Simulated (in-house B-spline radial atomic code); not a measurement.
**Ionising the actinium ion Ac³¹⁺ with different functionals**

Computed with an all-electron radial atomic-structure program (B-spline basis): scalar-relativistic (spin-free X2C) Hamiltonian, Fermi nucleus of rms radius 5.66974 fm, spin-polarised at highest spin, spherical fractional occupations for the functionals. The ionisation energy is the difference of two self-consistent energies, [Kr] 4d10 4f12 → [Kr] 4d10 4f11, without Breit or QED terms; ε is the level of the shell that loses the electron (its least bound occupied spin orbital). There is no spin-orbit coupling in this Hamiltonian.

Hybrids are left out here: with spherical fractional occupations of an open shell their exact exchange keeps a self-interaction that integer-occupation calculations don't have.

| method | rung | ΔSCF (eV) | -ε(4f) (eV) |
| --- | --- | --- | --- |
| PBE | GGA | 1208.80 | 1178.87 |
| OLYP | GGA | 1211.61 | 1181.68 |
| BP86 | GGA | ? | ? |
| BLYP | GGA | ? | ? |
| revTPSS | meta-GGA | 1208.24 | 1178.35 |

Question: What does BLYP give?

Answer: ΔSCF 1208.37 eV, and -ε(4f) = 1178.44 eV.

Question: What does BP86 give?

Answer: ΔSCF 1208.96 eV, and -ε(4f) = 1179.01 eV.

Question: How do they compare with the NIST value?

Answer: NIST lists 1170 eV ± 60 (tabulated theory, ground level to ground level). Errors run from +38.24 to +41.61 eV; all lie within about twice that uncertainty, so the table can't rank the methods.

Cost: 5 timed runs behind this needed 0.28 to 0.63 s of wall time each (median 0.31 s), on one thread (processor not recorded).
